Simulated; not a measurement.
Reactions of CH8N2Si2 (`C=N[SiH](N)[SiH3]`).

Isolated molecules relaxed with PBE0-D4/def2-TZVP; ΔE leaves out vibrations. CCSD(T)/CBS adds triple-zeta CCSD(T) − MP2 to the extrapolated MP2 energy (def2 sets, frozen cores). This one scheme is used for every species. Functionals use def2-TZVPP. def2 core potentials past Kr. For Br, In, Mg, Se, Sn outer-core shells are correlated without core-valence functions, which leaves a few kJ/mol of doubt a bond. Scalar relativity is left out up to krypton. One conformer a species, not always the lowest.

| reaction | PBE0-D4 (kcal/mol) |
| --- | --- |
| `C=N[SiH](N)[SiH3]` + `CBF` → `N[SiH2][SiH3]` + `C=NB(C)F` | -9.9 |
| `C=N[SiH](N)[SiH3]` + `[OH][In]([OH])[Cl]` → `[OH][In]([Cl])[O][SiH3]` + `C=N[SiH2]N` | -19.7 |
| `C=N[SiH](N)[SiH3]` + `[NH2][Mg][OH]` → `[NH2][Mg][O][SiH3]` + `C=N[SiH2]N` | -26.1 |
| `C=N[SiH](N)[SiH3]` + `C[NH][SnH2][OH]` → `C=N[SiH](N)O` + `C[NH][SnH2][SiH3]` | -27.4 |
| `C=N[SiH](N)[SiH3]` + HBr → `N[SiH]([SiH3])Br` + `C=N` | -16.2 |
| `C=N[SiH](N)[SiH3]` + `BO[SiH2]Br` → `BO[SiH](N)[SiH3]` + `C=N[SiH2]Br` | -1.5 |
| `C=N[SiH](N)[SiH3]` + `O[SiH3]` → `[SiH3]O[SiH3]` + `C=N[SiH2]N` | -21.4 |
| `C=N[SiH](N)[SiH3]` + `[SeH][SiH2]Br` → `N[SiH]([SiH3])[SeH]` + `C=N[SiH2]Br` | 0.2 |
| `C=N[SiH](N)[SiH3]` + `C=C(F)Cl` → `N[SiH]([SiH3])Cl` + `C=NC(=C)F` | -28.6 |
| `C=N[SiH](N)[SiH3]` + `O[SiH](O)[SiH3]` → `O[SiH](O)[SiH2][SiH3]` + `C=N[SiH2]N` | -3.2 |

Q: Give the CCSD(T)/CBS values in the same order. (An estimate is asked.)

A: The calculation gave: -7.4, -25.0, -31.0, -27.7, -16.0, -1.2, -26.0, 0.0, -27.7, -3.4 kcal/mol.

Largest T1 diagnostic: 0.016, for `[OH][In]([OH])[Cl]`.

Wall times of runs on species here (2 to 13 atoms): PBE0-D4/def2-TZVPP single point (27 runs), 0.5 to 7.5 s each on 2 to 4 threads; CCSD(T)/def2-TZVPP single point (27 runs), 0.89 s to 7.1 min each on 2 to 4 threads, plus one NVIDIA H100 GPU for 3 of the runs. They ran on various AMD EPYC, Arm Neoverse and Intel Xeon processors (where recorded). Some hosts and some GPUs were shared, so the times are rough. The program was a development build.
